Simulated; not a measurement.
The numbers below are computed, except where a source is named.
Gd4+, 60 electrons, occupied as [Kr] 4d10 4f6 5s2 5p4 5d2 (not the ground configuration). Level of theory: Dirac Kohn-Sham, LDA (Slater exchange, Perdew-Wang correlation), spin-unpolarised, spherical densities, point nucleus; open shells fill j = l - 1/2 first (a radial shooting solver on a logarithmic mesh with Libxc functionals).

Radial electron density D(r) = 4 pi r^2 rho(r):

```
   r/bohr * D(r) (the largest magnitude, 113, reaches the edge; | marks zero)
0.0009054 | *
 0.001198 |  *
 0.001598 |   *
 0.002131 |      *
  0.00282 |         *
 0.003761 |              *
 0.005016 |                    *
 0.006637 |                           *
 0.008852 |                                  *
  0.01171 |                                        *
  0.01562 |                                          *
  0.02083 |                                        *
  0.02757 |                                     *
  0.03677 |                                       *
  0.04865 |                                               *
  0.06489 |                                                      *
  0.08654 |                                                 *
   0.1145 |                                         *
   0.1527 |                                            *
   0.2037 |                                               *
   0.2695 |                                *
   0.3595 |                   *
   0.4756 |                       *
   0.6344 |                   *
   0.8461 |         *
    1.119 |     *
    1.493 |   *
    1.991 | *
    2.635 *
    3.514 *
     4.65 *
    6.202 *
```

D(r) has 4 maxima, at r = 0.0153, 0.0675, 0.188, 0.515 bohr, and minima at 0.0294, 0.124, 0.371 bohr, inside which lie 2.01, 11.21, 29.34 electrons.

The calculation behind this took 0.14 s of wall time on one thread (processor not recorded).
